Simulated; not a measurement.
Reactions of CH6BFSi, SMILES `B[SiH2]CF`.

Calculated with an electronic-structure code (gas phase, PBE0-D4/def2-TZVP geometries, no zero-point term in ΔE). CCSD(T)/CBS adds triple-zeta CCSD(T) − MP2 to the extrapolated MP2 energy (def2 sets, frozen cores). This one scheme is used for every species. Functionals use def2-TZVPP. Elements past krypton have def2 core potentials. For Ga, Sb, Se outer-core shells are correlated without core-valence functions, which leaves a few kJ/mol of doubt a bond. Scalar relativity is left out up to krypton. Each species was taken in one conformer, which may not be the lowest. Close contacts that the SMILES don't draw, and that count in the energies: Cl···B 2.33 Å in `B[Si](O)([SiH3])Cl`; H···B 1.38 Å in `B[SiH2][SbH][CH3]`.

```json
{"reaction": "`B[SiH2]CF` + `FC([SiH3])Cl` → `B[SiH2]C(F)Cl` + `FC[SiH3]`", "CCSD(T)/CBS(def2) (kcal/mol)": "?"}
{"reaction": "`B[SiH2]CF` + `O[Si](F)([SiH3])Cl` → `B[Si](O)([SiH3])Cl` + `FC[SiH2]F`", "CCSD(T)/CBS(def2) (kcal/mol)": "7.7"}
{"reaction": "`B[SiH2]CF` + `CCO[SiH3]` → `BC(C)O[SiH3]` + `FC[SiH3]`", "CCSD(T)/CBS(def2) (kcal/mol)": "-3.1"}
{"reaction": "`B[SiH2]CF` + `[CH3][SbH2]` → `B[SiH2][SbH][CH3]` + `CF`", "CCSD(T)/CBS(def2) (kcal/mol)": "-25.9"}
{"reaction": "`B[SiH2]CF` + `O[SiH2]S` → `BO[SiH2]S` + `FC[SiH3]`", "CCSD(T)/CBS(def2) (kcal/mol)": "-37.6"}
{"reaction": "`B[SiH2]CF` + CH₃SH → `FC[SiH2]CS` + BH₃", "CCSD(T)/CBS(def2) (kcal/mol)": "-4.6"}
{"reaction": "`B[SiH2]CF` + `N=C(O)Cl` → `BOC(=N)Cl` + `FC[SiH3]`", "CCSD(T)/CBS(def2) (kcal/mol)": "-29.9"}
{"reaction": "`B[SiH2]CF` + `CC[SeH]` → `B[Se]CC` + `FC[SiH3]`", "CCSD(T)/CBS(def2) (kcal/mol)": "-30.2"}
{"reaction": "`B[SiH2]CF` + `[CH3][GaH][NH2]` → `N[SiH2]CF` + `[BH2][GaH][CH3]`", "CCSD(T)/CBS(def2) (kcal/mol)": "?"}
{"reaction": "`B[SiH2]CF` + `Cl[SiH]1N[SiH2]1` → `BN1[SiH2][SiH]1Cl` + `FC[SiH3]`", "CCSD(T)/CBS(def2) (kcal/mol)": "?"}
```

Question: Fill in the missing values. (Estimate.)

Answer: the program gave: `B[SiH2]CF` + `FC([SiH3])Cl` → `B[SiH2]C(F)Cl` + `FC[SiH3]`: -0.6 kcal/mol; `B[SiH2]CF` + `[CH3][GaH][NH2]` → `N[SiH2]CF` + `[BH2][GaH][CH3]`: +0.1 kcal/mol; `B[SiH2]CF` + `Cl[SiH]1N[SiH2]1` → `BN1[SiH2][SiH]1Cl` + `FC[SiH3]`: -33.3 kcal/mol.

Largest T1 diagnostic: 0.014, for `B[SiH2][SbH][CH3]`.

Wall times of runs on species here (4 to 14 atoms): PBE0-D4/def2-TZVPP single point (26 runs), 0.35 to 6 s each on 2 to 4 threads; PBE0-D4/def2-TZVP relaxation (26 runs), 2 s to 1.9 min each on 2 to 4 threads; CCSD(T)/def2-TZVPP single point (26 runs), 0.85 s to 4.7 min each on 2 to 4 threads, plus one NVIDIA H100 GPU for one of the runs; PBE0-D4/def2-TZVP vibrational analysis (22 runs), 3.5 s to 4 min each on 2 to 4 threads. They ran on various AMD EPYC, Arm Neoverse and Intel Xeon processors (where recorded). Some hosts and some GPUs were shared, so the times are rough. The program was a development build.
